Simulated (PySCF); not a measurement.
Order these species by their calculated properties.

Each SMILES stands for a single optimised conformer of the isolated species (atoms past krypton carry core potentials, spin–orbit coupling is left out); the electronic structure was computed with PySCF and density fitting.

Dipoles, sizes and rotational constants follow the conformer. The torsions of the flexible species, by atom-mapped SMILES:
- `[CH2:1]=[CH:2][S:3][CH:4]=[CH2:5]`: C1–C2–S3–C4 -172°, C2–S3–C4–C5 -172°
- `[CH3:1][CH2:2][CH:3]=[C:4]=[S:5]`: C1–C2–C3–C4 -114°
- `[CH:1]#[C:2][CH2:3][C@@H:4]([CH3:5])[CH2:6][CH3:7]`: C2–C3–C4–C5 -66°, C3–C4–C6–C7 57°
- `[S:1]=[CH:2][CH:3]1[CH2:4][CH2:5]1`: S1–C2–C3–C4 -146°
- `[Cl:1][CH:2]([Cl:3])[CH:4]1[CH2:5][O:6][CH2:7]1`: Cl1–C2–C4–C5 166°

The conformers of `C1C[C@@H]2CC[C@@H]2C1` aren't listed.

Question: Rank by vertical ionisation energy, highest first (ΔSCF PBE0/def2-SVPD at PBE0-D3(BJ)/def2-SVP geometries).
A. `C[S+](C)C`
B. `S=CC1CC1`
C. `C1C[C@@H]2CC[C@@H]2C1`
D. `CCC=C=S`
E. `C#CC[C@@H](C)CC`
F. `C=CSC=C`

Answer: A (16.45 eV), C (9.99 eV), E (9.76 eV), B (8.50 eV), D (8.33 eV), F (8.00 eV).

Q: By how much do the two ends of that ranking differ?

A: By 8.45 eV, between `C[S+](C)C` and `C=CSC=C`.

Question: Rank by smallest rotational constant, lowest first (PBE0-D3(BJ)/def2-SVP).
A. `[CH3][Zn][I]`
B. `ClC(C1COC1)Cl`
C. `C[S+](C)C`
D. `CC[C@@H](CC#C)C`

Answer: B (0.905 GHz), A (1.147 GHz), D (1.520 GHz), C (3.748 GHz).

Question: Rank by HOMO energy, lowest first (PBE0/def2-SVPD at PBE0-D3(BJ)/def2-SVP geometries).
A. `CC[O](CC)->[Ga]([CH2]C)([CH2]C)[CH2]C`
B. `C[S+](C)C`
C. `S=CC1CC1`
D. `[CH3][Zn][I]`
E. `F[P+](F)([BH3-])F`
F. `C#CC[C@H](CC)C`

Answer: B (-14.23 eV), E (-9.87 eV), F (-7.64 eV), D (-7.53 eV), C (-6.38 eV), A (-6.23 eV).

Question: Rank by lowest singlet excitation, highest first (TDDFT PBE0/def2-SVPD at PBE0-D3(BJ)/def2-SVP geometries).
A. `[BH3-][P+](F)(F)F`
B. `CC[O](CC)->[Ga]([CH2]C)([CH2]C)[CH2]C`
C. `C1(C(Cl)Cl)COC1`
D. `C[S+](C)C`
E. `C1C[C@@H]2CC[C@@H]2C1`
F. `S=C=CCC`
G. `S=CC1CC1`
H. `C=CSC=C`

Answer: D (8.28 eV), A (7.99 eV), E (7.70 eV), C (6.45 eV), B (5.58 eV), H (5.10 eV), G (2.57 eV), F (2.39 eV).

Q: Give the two extremes of that set as wavelengths.

A: `CCC=C=S`: 518 nm; `C[S+](C)C`: 150 nm.

Question: Rank by dipole moment, lowest first (PBE0/def2-SVPD at PBE0-D3(BJ)/def2-SVP geometries).
A. `S=C=CCC`
B. `S=CC1CC1`
C. `CC[C@H](C)CC#C`
D. `[CH3][Zn][I]`

Answer: C (0.74 D), A (1.82 D), D (2.06 D), B (3.46 D).

Question: Rank by HOMO–LUMO gap, highest first (PBE0/def2-SVPD at PBE0-D3(BJ)/def2-SVP geometries).
A. `[CH3][Zn][I]`
B. `[BH3-][P+](F)(F)F`
C. `C1C[C@@H]2CC[C@@H]2C1`
D. `C1(COC1)C(Cl)Cl`
E. `CCC=C=S`
F. `CC[O](CC)->[Ga]([CH2]C)([CH2]C)[CH2]C`

Answer: B (9.62 eV), C (8.86 eV), D (7.42 eV), A (6.75 eV), F (6.49 eV), E (4.18 eV).

Wall time of the runs: PBE0-D3(BJ)/def2-SVP geometry optimisation (4 runs, 6 to 19 atoms), 12 to 77 s each on one thread; TDDFT PBE0/def2-SVPD (10 runs, 6 to 37 atoms), 9.6 s to 4 min each on 1 to 2 threads. They ran on various Arm Neoverse and Intel Xeon processors (where recorded). The times give a sense of scale, and aren't a controlled comparison. Some hosts were shared with other jobs.
